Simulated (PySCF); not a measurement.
PySCF input file for H4N, SMILES [NH4+], charge +1, PBE/def2-TZVPD. The structure is a stationary point at B3LYP-D3(BJ)/def2-TZVPD.

```python
import numpy as np
from pyscf import gto, scf, dft, lo
from pyscf.data import radii
from pyscf.prop.polarizability import rks as pol

mol = gto.M(
    atom='''
    N     0.00000000    0.00000000    0.00000000
    H     0.59184233   -0.59184233    0.59184233
    H    -0.59184233   -0.59184233   -0.59184233
    H    -0.59184233    0.59184233    0.59184233
    H     0.59184233    0.59184233   -0.59184233
    ''',
    basis='def2-TZVPD',
    charge=1,
    spin=0,
    symmetry=True,
    max_memory=1600,
    verbose=4,
)
mf = dft.RKS(mol, xc='pbe').density_fit(auxbasis='def2-universal-jkfit')
mf.grids.level = 3
mf.conv_tol = 1e-10
mf.max_cycle = 100
mf.kernel()
mf.analyze()

# [left out here: the lines that compute and print the populations, bond orders and multipoles]
```

Log of the run:

```
PySCF version 2.14.0

[INPUT] verbose = 4
[INPUT] num. atoms = 5
[INPUT] num. electrons = 10
[INPUT] charge = 1
[INPUT] spin (= nelec alpha-beta = 2S) = 0
[INPUT] symmetry True subgroup None
[INPUT] Mole.unit = angstrom
[INPUT] Symbol           X                Y                Z      unit          X                Y                Z       unit  Magmom
[INPUT]  1 N      0.000000000000   0.000000000000   0.000000000000 AA    0.000000000000   0.000000000000   0.000000000000 Bohr   0.0
[INPUT]  2 H      0.591842330000  -0.591842330000   0.591842330000 AA    1.118419912624  -1.118419912624   1.118419912624 Bohr   0.0
[INPUT]  3 H     -0.591842330000  -0.591842330000  -0.591842330000 AA   -1.118419912624  -1.118419912624  -1.118419912624 Bohr   0.0
[INPUT]  4 H     -0.591842330000   0.591842330000   0.591842330000 AA   -1.118419912624   1.118419912624   1.118419912624 Bohr   0.0
[INPUT]  5 H      0.591842330000   0.591842330000  -0.591842330000 AA    1.118419912624   1.118419912624  -1.118419912624 Bohr   0.0

nuclear repulsion = 16.3508604187465
point group symmetry = Td, use subgroup D2
symmetry origin: [0. 0. 0.]
symmetry axis x: [ 1.00000000e+00  9.61481343e-17 -2.88444403e-16]
symmetry axis y: [-9.61481343e-17  1.00000000e+00  9.61481343e-17]
symmetry axis z: [ 2.88444403e-16 -9.61481343e-17  1.00000000e+00]
num. orbitals of irrep A = 22
num. orbitals of irrep B1 = 17
num. orbitals of irrep B2 = 17
num. orbitals of irrep B3 = 17
number of shells = 33
number of NR pGTOs = 96
number of NR cGTOs = 73
basis = def2-TZVPD
ecp = {}


[settings echo left out]
init E= -57.0625169314494
HOMO (B1) = -0.500711723237209  LUMO (A) = -0.0396572649150571  gap/eV = 12.54593
cycle= 1 E= -56.8418290636923  delta_E= 0.221  |g|= 0.15  |ddm|= 1.23
HOMO (B3) = -0.759691738591418  LUMO (A) = -0.251534513674137  gap/eV = 13.82766
cycle= 2 E= -56.8409009044207  delta_E= 0.000928  |g|= 0.166  |ddm|= 0.176
HOMO (B3) = -0.780414540863053  LUMO (A) = -0.256398143885423  gap/eV = 14.25921
cycle= 3 E= -56.8457788902888  delta_E= -0.00488  |g|= 0.0347  |ddm|= 0.0757
HOMO (B1) = -0.771762714685214  LUMO (A) = -0.252461313531381  gap/eV = 14.13091
cycle= 4 E= -56.8460233789261  delta_E= -0.000244  |g|= 0.000806  |ddm|= 0.0172
HOMO (B3) = -0.772012329139179  LUMO (A) = -0.252524425645074  gap/eV = 14.13599
cycle= 5 E= -56.846023518085  delta_E= -1.39e-07  |g|= 3.91e-05  |ddm|= 0.000425
HOMO (B1) = -0.771999787743533  LUMO (A) = -0.252515676589969  gap/eV = 14.13588
cycle= 6 E= -56.8460235184117  delta_E= -3.27e-10  |g|= 1.03e-06  |ddm|= 2.56e-05
HOMO (B3) = -0.771999927754313  LUMO (A) = -0.252515670411832  gap/eV = 14.13589
cycle= 7 E= -56.846023518413  delta_E= -1.34e-12  |g|= 8.45e-08  |ddm|= 5.64e-07
HOMO (B1) = -0.771999894595367  LUMO (A) = -0.252515656324807  gap/eV = 14.13589
Extra cycle  E= -56.8460235184131  delta_E= -1.14e-13  |g|= 1.39e-07  |ddm|= 9.53e-08
converged SCF energy = -56.8460235184131
**** SCF Summaries ****
Total Energy =                         -56.846023518413119
Nuclear Repulsion Energy =              16.350860418746517
One-electron Energy =                 -104.965022240385025
Two-electron Energy =                   31.768138303225381
Two-electron Coulomb Energy =           39.827876688634511
DFT Exchange-Correlation Energy =       -8.059738385409130
HOMO-LUMO gap [eV] =                    14.135886138885876
Wave-function symmetry = A
occupancy for each irrep:      A   B1   B2   B3
                               2    1    1    1
**** MO energy ****
MO #1 (A #1), energy= -14.3536680741826 occ= 2
MO #2 (A #2), energy= -1.16633712864868 occ= 2
MO #3 (B1 #1), energy= -0.771999894595367 occ= 2
MO #4 (B2 #1), energy= -0.771999894595368 occ= 2
MO #5 (B3 #1), energy= -0.771999894595367 occ= 2
MO #6 (A #3), energy= -0.252515656324807 occ= 0
MO #7 (B1 #2), energy= -0.171221788592597 occ= 0
MO #8 (B2 #2), energy= -0.171221788592594 occ= 0
MO #9 (B3 #2), energy= -0.171221788592593 occ= 0
MO #10 (B1 #3), energy= -0.111678429423568 occ= 0
MO #11 (B2 #3), energy= -0.111678429423545 occ= 0
MO #12 (B3 #3), energy= -0.111678429423555 occ= 0
MO #13 (A #4), energy= -0.0668085922062098 occ= 0
MO #14 (A #5), energy= -0.0668085922061792 occ= 0
MO #15 (A #6), energy= -0.000255253794072985 occ= 0
MO #16 (B1 #4), energy= 0.069960157602179 occ= 0
MO #17 (B2 #4), energy= 0.069960157602423 occ= 0
MO #18 (B3 #4), energy= 0.0699601576022773 occ= 0
MO #19 (A #7), energy= 0.0929222128986709 occ= 0
MO #20 (B1 #5), energy= 0.102513032506783 occ= 0
MO #21 (B2 #5), energy= 0.102513032506779 occ= 0
MO #22 (B3 #5), energy= 0.10251303250678 occ= 0
MO #23 (B1 #6), energy= 0.1755951373807 occ= 0
MO #24 (B2 #6), energy= 0.175595137381247 occ= 0
MO #25 (B3 #6), energy= 0.17559513738084 occ= 0
MO #26 (A #8), energy= 0.193445997170146 occ= 0
MO #27 (A #9), energy= 0.193445997170231 occ= 0
MO #28 (B1 #7), energy= 0.336141115375873 occ= 0
MO #29 (B2 #7), energy= 0.336141115375936 occ= 0
MO #30 (B3 #7), energy= 0.336141115375947 occ= 0
MO #31 (A #10), energy= 0.375353211559844 occ= 0
MO #32 (B1 #8), energy= 0.480779206257964 occ= 0
MO #33 (B2 #8), energy= 0.48077920625985 occ= 0
MO #34 (B3 #8), energy= 0.480779206258784 occ= 0
MO #35 (A #11), energy= 0.568312874223174 occ= 0
MO #36 (A #12), energy= 0.953025146190748 occ= 0
MO #37 (A #13), energy= 0.953025146190755 occ= 0
MO #38 (B1 #9), energy= 1.0256097363108 occ= 0
MO #39 (B2 #9), energy= 1.02560973631091 occ= 0
MO #40 (B3 #9), energy= 1.0256097363109 occ= 0
MO #41 (B1 #10), energy= 1.27617113709258 occ= 0
MO #42 (B2 #10), energy= 1.27617113709259 occ= 0
MO #43 (B3 #10), energy= 1.27617113709259 occ= 0
MO #44 (B1 #11), energy= 1.63187900051729 occ= 0
MO #45 (B2 #11), energy= 1.63187900051763 occ= 0
MO #46 (B3 #11), energy= 1.63187900051743 occ= 0
MO #47 (A #14), energy= 1.76423995929194 occ= 0
MO #48 (B1 #12), energy= 1.95117121399514 occ= 0
MO #49 (B2 #12), energy= 1.95117121399515 occ= 0
MO #50 (B3 #12), energy= 1.95117121399512 occ= 0
MO #51 (A #15), energy= 2.18689212153178 occ= 0
MO #52 (A #16), energy= 2.18689212153181 occ= 0
MO #53 (B1 #13), energy= 2.32282273753904 occ= 0
MO #54 (B2 #13), energy= 2.32282273753976 occ= 0
MO #55 (B3 #13), energy= 2.32282273753982 occ= 0
MO #56 (A #17), energy= 2.34265036609085 occ= 0
MO #57 (A #18), energy= 2.71493267085514 occ= 0
MO #58 (B1 #14), energy= 2.89063058836941 occ= 0
MO #59 (B2 #14), energy= 2.89063058836975 occ= 0
MO #60 (B3 #14), energy= 2.8906305883698 occ= 0
MO #61 (B1 #15), energy= 3.98346107282878 occ= 0
MO #62 (B2 #15), energy= 3.98346107282877 occ= 0
MO #63 (B3 #15), energy= 3.98346107282878 occ= 0
MO #64 (A #19), energy= 4.310108435083 occ= 0
MO #65 (A #20), energy= 4.31010843508306 occ= 0
MO #66 (B1 #16), energy= 4.44740320532941 occ= 0
MO #67 (B2 #16), energy= 4.44740320532942 occ= 0
MO #68 (B3 #16), energy= 4.44740320532944 occ= 0
MO #69 (B1 #17), energy= 4.95370946270549 occ= 0
MO #70 (B2 #17), energy= 4.95370946270567 occ= 0
MO #71 (B3 #17), energy= 4.9537094627057 occ= 0
MO #72 (A #21), energy= 5.46954702945719 occ= 0
MO #73 (A #22), energy= 31.2632678872031 occ= 0
 ** Mulliken pop on meta-lowdin orthogonal AOs  **
 ** Mulliken pop  **
pop of  0 N 1s            1.99989
pop of  0 N 2s            1.26463
pop of  0 N 3s            0.00173
pop of  0 N 4s            0.00210
pop of  0 N 5s            0.00011
pop of  0 N 6s            0.00006
pop of  0 N 2px           1.34436
pop of  0 N 2py           1.34436
pop of  0 N 2pz           1.34436
pop of  0 N 3px           0.00183
pop of  0 N 3py           0.00183
pop of  0 N 3pz           0.00183
pop of  0 N 4px           0.00098
pop of  0 N 4py           0.00098
pop of  0 N 4pz           0.00098
pop of  0 N 3dxy          0.00172
pop of  0 N 3dyz          0.00172
pop of  0 N 3dz^2         0.00000
pop of  0 N 3dxz          0.00172
pop of  0 N 3dx2-y2      -0.00000
pop of  0 N 4dxy          0.00011
pop of  0 N 4dyz          0.00011
pop of  0 N 4dz^2        -0.00000
pop of  0 N 4dxz          0.00011
pop of  0 N 4dx2-y2       0.00000
pop of  0 N 5dxy          0.00078
pop of  0 N 5dyz          0.00078
pop of  0 N 5dz^2        -0.00000
pop of  0 N 5dxz          0.00078
pop of  0 N 5dx2-y2       0.00000
pop of  0 N 4f-3          0.00006
pop of  0 N 4f-2          0.00222
pop of  0 N 4f-1          0.00003
pop of  0 N 4f+0          0.00009
pop of  0 N 4f+1          0.00003
pop of  0 N 4f+2         -0.00000
pop of  0 N 4f+3          0.00006
pop of  1 H 1s            0.65471
pop of  1 H 2s            0.00585
pop of  1 H 3s            0.00529
pop of  1 H 2px           0.00060
pop of  1 H 2py           0.00060
pop of  1 H 2pz           0.00060
pop of  1 H 3px           0.00076
pop of  1 H 3py           0.00076
pop of  1 H 3pz           0.00076
pop of  2 H 1s            0.65471
pop of  2 H 2s            0.00585
pop of  2 H 3s            0.00529
pop of  2 H 2px           0.00060
pop of  2 H 2py           0.00060
pop of  2 H 2pz           0.00060
pop of  2 H 3px           0.00076
pop of  2 H 3py           0.00076
pop of  2 H 3pz           0.00076
pop of  3 H 1s            0.65471
pop of  3 H 2s            0.00585
pop of  3 H 3s            0.00529
pop of  3 H 2px           0.00060
pop of  3 H 2py           0.00060
pop of  3 H 2pz           0.00060
pop of  3 H 3px           0.00076
pop of  3 H 3py           0.00076
pop of  3 H 3pz           0.00076
pop of  4 H 1s            0.65471
pop of  4 H 2s            0.00585
pop of  4 H 3s            0.00529
pop of  4 H 2px           0.00060
pop of  4 H 2py           0.00060
pop of  4 H 2pz           0.00060
pop of  4 H 3px           0.00076
pop of  4 H 3py           0.00076
pop of  4 H 3pz           0.00076
 [note: PySCF takes these on meta-Lowdin orbitals]
 ** Mulliken atomic charges  **
charge of    0N =     -0.32035
charge of    1H =      0.33009
charge of    2H =      0.33009
charge of    3H =      0.33009
charge of    4H =      0.33009

WARN: System has nonzero charge 1; the dipole moment is origin-dependent.
Location of origin: [0. 0. 0.]

Dipole moment(X, Y, Z, Debye): -0.00000, -0.00000,  0.00000
Mulliken charges [-0.4613  0.3653  0.3653  0.3653  0.3653] spin [0. 0. 0. 0. 0.]
lowdin charges [0.3369 0.1658 0.1658 0.1658 0.1658] spin [0. 0. 0. 0. 0.]
meta_lowdin charges [-0.3203  0.3301  0.3301  0.3301  0.3301] spin [0. 0. 0. 0. 0.]
IAO charges [-0.4766  0.3691  0.3691  0.3691  0.3691] spin [0. 0. 0. 0. 0.]
bond order N1-H2: Mayer 0.865, Wiberg (Lowdin) 0.959
bond order N1-H3: Mayer 0.865, Wiberg (Lowdin) 0.959
bond order N1-H4: Mayer 0.865, Wiberg (Lowdin) 0.959
bond order N1-H5: Mayer 0.865, Wiberg (Lowdin) 0.959
dipole / D [ 0. -0. -0.] traceless quadrupole (Buckingham) / D A [[ 0.  0.  0.]
 [ 0.  0.  0.]
 [ 0.  0. -0.]]
ESP charges [-0.8147  0.4537  0.4537  0.4537  0.4537]
Isotropic polarizability 9.23862985704
Polarizability anisotropy 4.21097743664e-13
```

The run converged.

Cost: around 4 core-seconds (rough).
